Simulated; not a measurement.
A set of 12 reactions (atomization), with CCSD(T)/CBS values in kJ/mol:

```json
{"reaction": "`BS[Si](N)(O)F` → B• + F• + 5 H• + N• + O• + S• + Si•", "ΔE": "4204.7"}
{"reaction": "`C=C(I)NC` → 3 C• + 6 H• + I• + N•", "ΔE": "4111.4"}
{"reaction": "`CC[SiH2]CS` → 3 C• + 10 H• + S• + Si•", "ΔE": "5360.5"}
{"reaction": "`CC(C)[O][InH2]` → 3 C• + 9 H• + In• + O•", "ΔE": "4947.3"}
{"reaction": "`O[SiH](F)[SiH](Cl)Cl` → 2 Cl• + F• + 3 H• + O• + 2 Si•", "ΔE": "3214.8"}
{"reaction": "`[NH2][Al][O][SiH3]`• → Al• + 5 H• + N• + O• + Si•", "ΔE": "3018.4"}
{"reaction": "`[CH2]1[GaH][Se]1` → C• + Ga• + 3 H• + Se•", "ΔE": "1776.9"}
{"reaction": "`CBCF` → B• + 2 C• + F• + 6 H•", "ΔE": "3753.3"}
{"reaction": "`C[O][SnH]([SH])[Cl]` → C• + Cl• + 5 H• + O• + S• + Sn•", "ΔE": "3230.4"}
{"reaction": "`CC1([SiH3])BC1` → B• + 3 C• + 9 H• + Si•", "ΔE": "5156.5"}
{"reaction": "`C[Si](O)(S)Cl` → C• + Cl• + 5 H• + O• + S• + Si•", "ΔE": "3670.2"}
{"reaction": "`[CH3][Ge]([F])([F])[Cl]` → C• + Cl• + 2 F• + Ge• + 3 H•", "ΔE": "2929.8"}
```

Computed with an electronic-structure code on PBE0-D4/def2-TZVP structures; ΔE is electronic, products minus reactants. CBS: MP2 limit from def2 TZ/QZ plus the TZ coupled-cluster correction, frozen cores. This one scheme is used for every species, atoms too. DFT in def2-TZVPP. B3LYP here is the variant with VWN-RPA as its local correlation; programs differ in this. Open shells (•) are unrestricted, without spin–orbit coupling. Spin–orbit coupling would lower the free atoms: a little for Al, B, C, Cl, F, O, S, Si; clearly for Ga, Ge, Se; strongly for I, In, Sn. Elements past krypton have def2 core potentials. Bonds to Ga, Ge, I, In, Se, Sn are less sure, by a few kJ/mol each and by 10 to 20 or more in all where they break to atoms, as the def2 sets lack core-valence functions. Scalar relativity is left out up to krypton. Each species was taken in one conformer, which may not be the lowest.

Problem. Give the mean, mean absolute and largest difference (level minus CCSD(T)/CBS, kJ/mol) for: PBE-D4, r2SCAN-D4, B3LYP-D4, ωB97X-V, ωB97M-V, B2PLYP, PBE, r2SCAN, HF/def2-TZVPP, MP2/def2-TZVPP, SCS-MP2/def2-TZVPP, SCS-MP2/def2-QZVPP, HF/CBS(def2), MP2/CBS(def2). (Best estimate.)

Solution. Computed: 
```csv
level,mean,mean absolute,largest
PBE-D4,49.6,50.5,135.6
r2SCAN-D4,6.8,11.6,41.6
B3LYP-D4,-18.3,28.2,-54.4
ωB97X-V,7.1,9.3,36.8
ωB97M-V,2.9,16.5,36.1
B2PLYP,-54.7,54.7,-87.0
PBE,25.5,32.8,110.2
r2SCAN,0.9,10.4,34.2
HF/def2-TZVPP,-1018.8,1018.8,-1330.2
MP2/def2-TZVPP,-40.7,44.1,-100.5
SCS-MP2/def2-TZVPP,-62.2,62.2,-93.6
SCS-MP2/def2-QZVPP,5.7,14.2,30.3
HF/CBS(def2),-1011.6,1011.6,-1323.9
MP2/CBS(def2),61.7,61.7,111.2
```

The largest T1 diagnostic in the set is 0.018, for Al• (customary mark 0.045).

CCSD(T)/CBS is a level of theory with its own doubt, and the functionals carry their triple-zeta basis error, so these figures describe this set and don't rank the functionals.

Wall times of runs on species here (6 to 15 atoms): PBE-D4/def2-TZVPP single point (12 runs), 1.9 to 3.6 s each on 2 to 4 threads, plus one NVIDIA H100 GPU for 2 of the runs; r2SCAN-D4/def2-TZVPP single point (12 runs), 2.9 to 28 s each on 2 to 4 threads, plus one NVIDIA H100 GPU for 2 of the runs; MP2/def2-QZVPP single point (12 runs), 4.2 to 48 s each on 2 to 4 threads, plus one NVIDIA H100 GPU for 2 of the runs; CCSD(T)/def2-TZVPP single point (12 runs), 4.9 s to 5.9 min each on 2 to 4 threads, plus one NVIDIA H100 GPU for 2 of the runs. They ran on various AMD EPYC, Arm Neoverse and Intel Xeon processors (where recorded). Some hosts and some GPUs were shared with other jobs. The program was a development build.
